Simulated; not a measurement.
The same redistribution along the group O, S, Se, Te.

Calculated with an electronic-structure code (gas phase, PBE0-D4/def2-TZVP geometries, no zero-point term in ΔE). CBS: MP2 limit from def2 TZ/QZ plus the TZ coupled-cluster correction, frozen cores. DFT in def2-TZVPP. B3LYP here is the variant with VWN-RPA as its local correlation; programs differ in this. Elements past krypton have def2 core potentials. For Se, Te outer-core shells are correlated without core-valence functions, which leaves a few kJ/mol of doubt a bond. Scalar relativity is left out up to krypton. One conformer a species, not always the lowest.

```json
{"reaction": "`O[SiH3]` + `C=[C](Cl)[AlH][CH3]` → `C=C(O)Cl` + `[CH3][AlH][SiH3]`", "B3LYP-D4 (kcal/mol)": "36.8", "r2SCAN-D4 (kcal/mol)": "34.4"}
{"reaction": "`[SiH3]S` + `C=[C](Cl)[AlH][CH3]` → `C=C(S)Cl` + `[CH3][AlH][SiH3]`", "B3LYP-D4 (kcal/mol)": "26.3", "r2SCAN-D4 (kcal/mol)": "25.8"}
{"reaction": "`[SiH3][SeH]` + `C=[C](Cl)[AlH][CH3]` → `C=C(Cl)[SeH]` + `[CH3][AlH][SiH3]`", "B3LYP-D4 (kcal/mol)": "27.6", "r2SCAN-D4 (kcal/mol)": "27.4"}
{"reaction": "`[SiH3][TeH]` + `C=[C](Cl)[AlH][CH3]` → `C=C(Cl)[TeH]` + `[CH3][AlH][SiH3]`", "B3LYP-D4 (kcal/mol)": "26.0", "r2SCAN-D4 (kcal/mol)": "26.2"}
```

Task: Give the CCSD(T)/CBS values in the same order. (Best estimate.)

Result: the program gave: 39.2, 27.4, 28.6, 26.1 kcal/mol.

Largest T1 diagnostic: 0.011, for `[CH3][AlH][SiH3]`.

Wall times of runs on species here (6 to 11 atoms): PBE0-D4/def2-TZVPP single point (10 runs), 1 to 4.2 s each on 2 to 4 threads; PBE0-D4/def2-TZVP vibrational analysis (9 runs), 22 s to 2.5 min each on 2 threads. They ran on various Arm Neoverse and Intel Xeon processors (where recorded). Some hosts were shared, so the times are rough. The program was a development build.
